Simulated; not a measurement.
All-electron atom: Fm4+ in [Rn] 5f9 6f1 (not the ground configuration).

Calculated with a radial shooting solver on a logarithmic mesh with Libxc functionals: Dirac Kohn-Sham, PBE, spin-unpolarised, spherical densities, point nucleus; open shells are shared between the two j in proportion to 2j + 1.

Energy parts (Ry):
total: -69837.0191
kinetic: 90591.1072
electron-nucleus: -184611.6615
Hartree: 25301.9921
exchange-correlation: -1118.4569

Orbitals (lengths in bohr, moments of r in powers of bohr; <r^-3> diverges for s and p1/2; r(max) is where P^2 peaks):
orbital	occ.	eigenvalue (Ry)	<r^-3>	<1/r>	<r^4>	r(max)
1s1/2	2	-10482.87	-	145.0	1.230e-07	0.006885
2s1/2	2	-2026.037	-	37.36	0.00001595	0.04243
2p1/2	2	-1957.526	-	37.16	8.894e-06	0.02950
2p3/2	4	-1527.105	48050	25.12	0.00001968	0.03955
3s1/2	2	-527.8016	-	13.41	0.0005674	0.1205
3p1/2	2	-496.9213	-	13.27	0.0004745	0.1110
3p3/2	4	-395.5700	12370	10.07	0.0008439	0.1307
3d3/2	4	-348.8636	2220	9.976	0.0005222	0.09984
3d5/2	6	-329.4344	1619	9.395	0.0006115	0.1049
4s1/2	2	-143.9344	-	5.744	0.01106	0.2672
4p1/2	2	-129.7384	-	5.619	0.01104	0.2626
4p3/2	4	-102.2185	3419	4.524	0.01838	0.2998
4d3/2	4	-80.33990	586.5	4.352	0.01836	0.2864
4d5/2	6	-75.46499	414.9	4.147	0.02098	0.2967
4f5/2	6	-46.64177	107.6	3.909	0.01951	0.2476
4f7/2	8	-45.28740	99.53	3.832	0.02078	0.2520
5s1/2	2	-36.40756	-	2.607	0.1793	0.5434
5p1/2	2	-30.57093	-	2.490	0.2071	0.5548
5p3/2	4	-23.41540	885.0	2.073	0.3470	0.6286
5d3/2	4	-14.98109	131.1	1.860	0.5233	0.6644
5d5/2	6	-13.91374	91.10	1.779	0.6058	0.6872
5f5/2	3.85714	-4.56026	14.13	1.329	2.368	0.8009
5f7/2	5.14286	-4.38999	12.80	1.297	2.608	0.8161
6s1/2	2	-8.33788	-	1.123	3.726	1.122
6p1/2	2	-6.49514	-	1.015	5.431	1.205
6p3/2	4	-5.18201	156.6	0.8481	9.759	1.391
6d3/2	0	-3.03211	15.72	0.6488	28.22	1.714
6d5/2	0	-2.90563	10.81	0.6219	32.74	1.782
6f5/2	0.428571	-1.36794	0.8606	0.3458	302.5	3.197
6f7/2	0.571429	-1.35752	0.8151	0.3426	314.4	3.243
7s1/2	0	-2.77449	-	0.4894	81.70	2.465

The highest occupied level is 6f7/2 at -18.470 eV. The configuration is held as typed, so some empty levels lie below it. Summed over all electrons, <r^2> = 56.14 bohr^2, which gives a Langevin (diamagnetic) susceptibility term of -44.5 x 10^-6 cm^3/mol. The density falls to 0.001 e/bohr^3 at r = 4.34 bohr.

Run time: the calculation behind this took 0.25 s of wall time on one thread (processor not recorded).
